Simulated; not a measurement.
Calculated with an electronic-structure code (gas phase, PBE0-D4/def2-TZVP geometries, no zero-point term in ΔE). CBS: MP2 limit from def2 TZ/QZ plus the TZ coupled-cluster correction, frozen cores. This one scheme is used for every species. DFT in def2-TZVPP. HSE06 is defined as in plane-wave codes. Scalar relativity is left out up to krypton. One conformer a species, not always the lowest.

Reaction (cleavage of the Zn–Si bond): `[CH3][Zn][SiH2]Cl` + `[SiH3]S` → `[CH3][Zn][S][SiH3]` + `[SiH3]Cl`

(1) Is it downhill or uphill in electronic energy at CCSD(T)/CBS, and by how much? (Estimate.)

(2) What do these levels give: HSE06-D4, PBE-QIDH, HF/def2-SVP, CCSD/def2-SVP, HF/def2-TZVPP, CCSD/def2-TZVPP? (Best estimate.)

Largest T1 diagnostic among the species: 0.013.

Results:

(1) The calculation gave: Downhill: ΔE = -0.98 eV.

(2) The calculation gave: HSE06-D4 -0.87, PBE-QIDH -0.97, HF/def2-SVP -1.03, CCSD/def2-SVP -0.93, HF/def2-TZVPP -1.06, CCSD/def2-TZVPP -0.95 eV.

Leaving LDA and LC-ωPBE aside and taking each functional with its dispersion term where it has one, the values, not all of them listed here, spread over 0.17 eV, from BHLYP-D4 to PBE-D4. From BLYP to BHLYP (50 % exact exchange), in def2-TZVPP and without D4, ΔE moves by −0.15 eV. At CCSD(T), def2-SVP lies +0.05 eV from the extrapolated value and def2-TZVPP +0.03 eV.

Wall times of runs on species here (5 to 10 atoms): CCSD(T)/def2-SVP single point (2 runs), 0.45 to 0.91 s each on 2 threads; PBE0-D4/def2-TZVP vibrational analysis (4 runs), 13 s to 2.1 min each on 2 to 4 threads. They ran on Intel Xeon Platinum 8488C or virtual AMD Turin (where recorded). Some hosts were shared with other jobs. The program was a development build.
